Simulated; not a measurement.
Reaction (formal exchange of groups at the Se–C bond): `CC[Se][SiH2]C` + `O=CO` → `C[SiH2][Se]C=O` + `CCO`

Computed with an electronic-structure code on PBE0-D4/def2-TZVP structures; ΔE is electronic, products minus reactants. CBS: MP2 limit from def2 TZ/QZ plus the TZ coupled-cluster correction, frozen cores. This one scheme is used for every species. DFT in def2-TZVPP. For Se outer-core shells are correlated without core-valence functions, which leaves a few kJ/mol of doubt a bond. Scalar relativity is left out up to krypton. Each species was taken in one conformer, which may not be the lowest.

```json
{"level": "r2SCAN", "ΔE (kJ/mol)": "71.4"}
{"level": "HF/CBS(def2)", "ΔE (kJ/mol)": "86.1"}
```

Task: What does CCSD(T)/CBS give? (Estimate.)

Result: Computed: +78.4 kJ/mol. The listed levels differ from it by -7.0, 7.7 kJ/mol.

Largest T1 diagnostic among the species: 0.016.

From PBE to PBE0 (25 % exact exchange), in def2-TZVPP and without D4, ΔE moves by +9.6 kJ/mol. The D4 term adds +5.4 kJ/mol with B3LYP and +3.1 kJ/mol with PBE0; it sums over pairs of atoms, weighted by their polarisabilities, and B3LYP, whose exchange is more repulsive, gets the larger term.

B3LYP here is the variant with VWN-RPA as its local correlation; programs differ in this.

CCSD(T)/CBS has its own doubt, a few kJ/mol and more with outer-core shells, so smaller differences from it don't rank the levels.

Wall-clock times of runs on species here (5 to 15 atoms): PBE0-D4/def2-TZVPP single point (4 runs), 1.6 to 8.5 s each on 2 to 4 threads, plus one NVIDIA H100 GPU for one of the runs; PBE0-D4/def2-TZVP vibrational analysis (2 runs), 51 to 63 s each on 2 threads. They ran on various AMD EPYC and Arm Neoverse processors (where recorded). Some hosts and some GPUs were shared with other jobs. The program was a development build.
